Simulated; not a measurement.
Values are calculated unless marked as measured or tabulated.
Species: Db90+. Configuration: [Ne] 3s2 3p3. Level of theory: Dirac Kohn-Sham, PBE, spin-unpolarised, spherical densities, finite nucleus; open shells are shared between the two j in proportion to 2j + 1; Fermi nuclear charge, rms radius 5.96 fm (estimated from 0.836 A^(1/3) + 0.57 fm) (a radial shooting solver on a logarithmic mesh with Libxc functionals).

Normalised radial functions P(r) = r R(r) (large component), r in bohr:

r,3s1/2,3p1/2,3p3/2
0.001395,1.0506,0.3075,0.0379
0.001717,1.1453,0.3651,0.0547
0.002131,1.2355,0.4379,0.0797
0.002645,1.3086,0.5267,0.1156
0.003283,1.3525,0.6350,0.1664
0.004042,1.3530,0.7612,0.2344
0.005016,1.2916,0.9180,0.3312
0.006225,1.1463,1.1025,0.4619
0.007665,0.9078,1.3047,0.6263
0.009513,0.5426,1.5321,0.8417
0.01181,0.0563,1.7589,1.1012
0.01465,-0.5277,1.9513,1.3916
0.01804,-1.1244,2.0543,1.6701
0.02239,-1.6724,2.0054,1.9001
0.02779,-1.9922,1.7147,1.9806
0.03449,-1.9070,1.1102,1.7995
0.04246,-1.3179,0.2142,1.2820
0.0527,-0.1819,-0.9584,0.3532
0.06541,1.2686,-2.1561,-0.8733
0.08118,2.5953,-3.0476,-2.1160
0.09995,3.2918,-3.3269,-2.9518
0.124,3.1486,-2.9173,-3.1191
0.154,2.2938,-2.0174,-2.5456
0.1895,1.2842,-1.0960,-1.6203
0.2352,0.5064,-0.4252,-0.7482
0.292,0.1340,-0.1120,-0.2390
0.3624,0.0218,-0.0184,-0.0488

3s1/2: eigenvalue -16241.2 eV, 2 radial nodes at r = 0.0121, 0.0542 bohr, <r> = 0.113 bohr, 90 % of the charge inside 0.166 bohr. 3p1/2: eigenvalue -15941.8 eV, 1 radial node at r = 0.0443 bohr, <r> = 0.104 bohr, 90 % of the charge inside 0.158 bohr. 3p3/2: eigenvalue -13820.8 eV, 1 radial node at r = 0.0563 bohr, <r> = 0.122 bohr, 90 % of the charge inside 0.182 bohr.

Time and hardware: the calculation behind this needed 0.04 s on one thread (processor not recorded).
